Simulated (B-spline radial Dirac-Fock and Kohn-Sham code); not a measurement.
# What relativity does to the binding energies of At⁹⁺

System: At⁹⁺ in the configuration 1s2 2s2 2p6 3s2 3p6 3d10 4s2 4p6 4d10 4f14 5s2 5p6 5d8.

Both columns are ΔSCF binding energies of the configuration average from a radial finite-basis atomic code: non-relativistic Hartree-Fock with a point nucleus, and Dirac-Fock with a finite nucleus and the Coulomb interaction alone, averaged over the two j levels with weights 2j+1.

| shell | Hartree-Fock (eV) | Dirac-Fock (eV) | shift (eV) | shift (%) |
| --- | --- | --- | --- | --- |
| 1s | 85839.7 | 96426.4 | +10586.75 | +12.33 |
| 2s | 14831.6 | 17709.2 | +2877.53 | +19.40 |
| 2p | 14284.9 | 15265.1 | +980.21 | +6.86 |
| 3s | 3751.2 | 4481.2 | +730.06 | +19.46 |
| 3p | 3489.2 | 3767.6 | +278.39 | +7.98 |
| 4s | 1002.7 | 1193.8 | +191.12 | +19.06 |
| 4p | 884.8 | 954.1 | +69.24 | +7.83 |
| 4f | 369.3 | 346.2 | -23.06 | -6.25 |
| 5s | 296.0 | 338.3 | +42.31 | +14.29 |
| 5p | 250.9 | 264.2 | +13.27 | +5.29 |
| 5d | 175.0 | 172.4 | -2.59 | -1.48 |

Relativity binds 1s, 2s, 2p, 3s, 3p, 4s, 4p, 5s, 5p more strongly, among those listed most of all 3s in relative terms, and 4f, 5d more weakly, because the contracted s and p shells screen the nucleus better.

Values without a named source are computed, but for edge energies of neutral atoms, which are taken from tables.
